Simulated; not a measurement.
`[BH2][Al]1[NH]C[N]1C`, 14 atoms. Total charge 0; spin multiplicity 1. All runs use 4 threads of a server CPU on a shared host. Correlated methods freeze the cores.

(1) How many basis functions does each run have, and how long does it take? RKS PBE0-D4/def2-TZVP relaxation (17 steps); RKS ωB97M-V/def2-QZVPP energy; RKS PBE0-D4/def2-QZVPP energy; RHF-MP2/def2-QZVPP energy; RHF-CCSD(T)/def2-SVP energy; RKS B3LYP-D4/def2-TZVPP energy and forces; RKS r2SCAN0-D4/def2-TZVPP energy; RKS ωB97M-V/def2-SVP energy; direct RPA on PBE orbitals/def2-TZVPP energy; RKS revPBE-D4/def2-TZVPP energy; RKS PBE0-D4/def2-TZVP frequencies; RKS ωB97X-V/def2-TZVPP energy. (Estimate.)

Results:

(1) The program gave: Other jobs shared the machine, so times are rough.

```tsv
level	job	functions	wall time	peak host memory (GiB)
RKS revPBE-D4/def2-TZVPP	energy	309	1.8 s	0.46
RKS ωB97M-V/def2-SVP	energy	128	2.5 s	0.45
RKS r2SCAN0-D4/def2-TZVPP	energy	309	2.9 s	0.92
RKS B3LYP-D4/def2-TZVPP	energy and forces	309	3.4 s	1.1
direct RPA on PBE orbitals/def2-TZVPP	energy	309	4.6 s	1
RKS ωB97X-V/def2-TZVPP	energy	309	4.7 s	1.1
RHF-CCSD(T)/def2-SVP	energy	128	4.9 s	0.82
RKS PBE0-D4/def2-QZVPP	energy	595	6 s	2.5
RKS ωB97M-V/def2-QZVPP	energy	595	14 s	2.9
RHF-MP2/def2-QZVPP	energy	595	18 s	5.1
RKS PBE0-D4/def2-TZVP	relaxation (17 steps)	240	38 s	0.75
RKS PBE0-D4/def2-TZVP	frequencies	240	2.3 min	0.75
```

B3LYP here is the variant with VWN-RPA as its local correlation; programs differ in this.

Hardware for the timed runs behind this: 4 threads of Arm Neoverse V2. The machines were shared with other jobs. The program was a development build.
